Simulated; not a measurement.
Results of a calculation; reference values are marked as such.
Th2+, configuration [Rn] 5f1 6d1.

Code: a radial shooting solver on a logarithmic mesh with Libxc functionals. Model: Dirac Kohn-Sham, PBEsol, spin-unpolarised, spherical densities, finite nucleus; open shells fill j = l - 1/2 first; Fermi nuclear charge, rms radius 5.7848 fm.

Energy parts (hartree):
part                       energy
total                 -26514.8617
kinetic                32059.0545
electron-nucleus      -68021.8397
Hartree                 9900.4904
exchange-correlation    -452.5669

Orbitals (lengths in bohr, moments of r in powers of bohr):
| orbital | occ. | eigenvalue (hartree) | <r> | small-component weight |
|---|---|---|---|---|
| 1s1/2 | 2 | -4029.102 | 0.01411 | 1.21e-01 |
| 2s1/2 | 2 | -746.6525 | 0.05849 | 2.84e-02 |
| 2p1/2 | 2 | -720.1980 | 0.04747 | 2.85e-02 |
| 2p3/2 | 4 | -594.1173 | 0.05742 | 2.43e-02 |
| 3s1/2 | 2 | -187.3073 | 0.1522 | 9.70e-03 |
| 3p1/2 | 2 | -175.1287 | 0.1431 | 9.67e-03 |
| 3p3/2 | 4 | -146.2556 | 0.1610 | 8.43e-03 |
| 3d3/2 | 4 | -126.5376 | 0.1390 | 8.33e-03 |
| 3d5/2 | 6 | -120.6089 | 0.1444 | 8.01e-03 |
| 4s1/2 | 2 | -47.28325 | 0.3317 | 3.49e-03 |
| 4p1/2 | 2 | -41.80673 | 0.3304 | 3.39e-03 |
| 4p3/2 | 4 | -34.36258 | 0.3665 | 2.91e-03 |
| 4d3/2 | 4 | -25.51943 | 0.3644 | 2.71e-03 |
| 4d5/2 | 6 | -24.14198 | 0.3754 | 2.59e-03 |
| 4f5/2 | 6 | -12.53805 | 0.3677 | 2.25e-03 |
| 4f7/2 | 8 | -12.18692 | 0.3732 | 2.20e-03 |
| 5s1/2 | 2 | -10.64091 | 0.6986 | 1.09e-03 |
| 5p1/2 | 2 | -8.55105 | 0.7292 | 9.99e-04 |
| 5p3/2 | 4 | -6.84504 | 0.8090 | 8.40e-04 |
| 5d3/2 | 4 | -3.77977 | 0.9171 | 6.52e-04 |
| 5d5/2 | 6 | -3.53022 | 0.9461 | 6.17e-04 |
| 6s1/2 | 2 | -2.03896 | 1.555 | 2.60e-04 |
| 6p1/2 | 2 | -1.44814 | 1.741 | 2.06e-04 |
| 6p3/2 | 4 | -1.17146 | 1.966 | 1.62e-04 |
| 6d3/2 | 1 | -0.51300 | 2.809 | 7.74e-05 |
| 5f5/2 | 1 | -0.50546 | 1.640 | 2.33e-04 |
| 6d5/2 | 0 | -0.49087 | 2.910 | 7.21e-05 |
| 5f7/2 | 0 | -0.48352 | 1.688 | 2.22e-04 |

The highest occupied level is 5f5/2 at -13.754 eV. The density falls to 0.001 e/bohr^3 at r = 4.12 bohr. The electron density at the nucleus is 5.209e+06 e/bohr^3. For comparison, the ionisation energy in NIST's Atomic Spectra Database is 18.32 eV (semi-empirical). In exact Kohn-Sham theory the highest level is minus the ionisation energy, but local and semilocal functionals leave it too shallow, through self-interaction and a potential that decays too fast; potentials with the right tail come closer.

Run on one thread of a shared host, so times are rough (Intel(R) Xeon(R) Platinum 8259CL CPU @ 2.50GHz): 0.3 s of CPU time, 0.3 s wall, 15 iterations on 2299 mesh points.

Beside tabulated values, note that spin-unpolarised runs miss the spin-polarisation part of the exchange energy of open shells.
